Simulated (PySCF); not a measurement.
Trends in electronic spectra. Level of theory: TDDFT CAM-B3LYP/def2-SVPD, vertical, gas phase, core orbitals frozen in the response, def2 core potentials past Kr in PySCF 2.14.0, density-fitted response routines. Geometries: PBE0-D3(BJ)/def2-SVP; one conformer of each isolated species. Triplets are in the Tamm–Dancoff approximation. Atoms past krypton carry core potentials; spin–orbit coupling is left out.

Problem. Rank by computed lowest singlet excitation energy, lowest first.
A. `[H][Ge]([H])([H])[N]=C=S`
B. `[H][In]([H])([H])(<-[O](C)C)<-[O](C)C`
C. `Fc1cccc(/C=N/[SiH3])c1`
D. `CC#Cc1ccn([SiH3])c1F`
E. `FCC=C(F)F`
F. `[AlH2][SiH3]`

Solution. C (3.89 eV), F (4.24 eV), A (5.04 eV), D (5.55 eV), B (6.73 eV), E (7.32 eV).

```csv
SMILES,S1 (eV),HOMO (eV),LUMO (eV),α (au),T1 (eV),S1 mainly
Fc1cccc(/C=N/[SiH3])c1,3.89,-8.55,-0.89,122.5,3.38,H-1→L (90%)
[H][Al]([H])[SiH3],4.24,-8.88,-1.12,63.9,3.63,H→L (99%)
[H][Ge]([H])([H])[N]=C=S,5.04,-8.49,0.50,75.1,4.49,H-1/H→L+1/L+2 (≥76%)
CC#Cc1ccn([SiH3])c1F,5.55,-7.18,0.95,121.2,3.83,H→L (77%)
[H][In]([H])([H])(<-[O](C)C)<-[O](C)C,6.73,-8.35,0.79,107.1,6.23,H→L (90%)
FCC=C(F)F,7.32,-9.43,0.90,40.6,4.52,H→L+1 (93%)
```

H and L stand for HOMO and LUMO. A slash joins orbitals within 0.01 eV of each other, whose weights are summed (≥ marks a lower bound).

Timing: 6 timed runs behind this (TDDFT CAM-B3LYP/def2-SVPD; inputs of 7 to 22 atoms) needed 4.1 s to 8.9 min of wall time each (median 2.6 min), on one thread of various AMD EPYC and Arm Neoverse processors (where recorded). Some hosts were shared, so the times are rough.
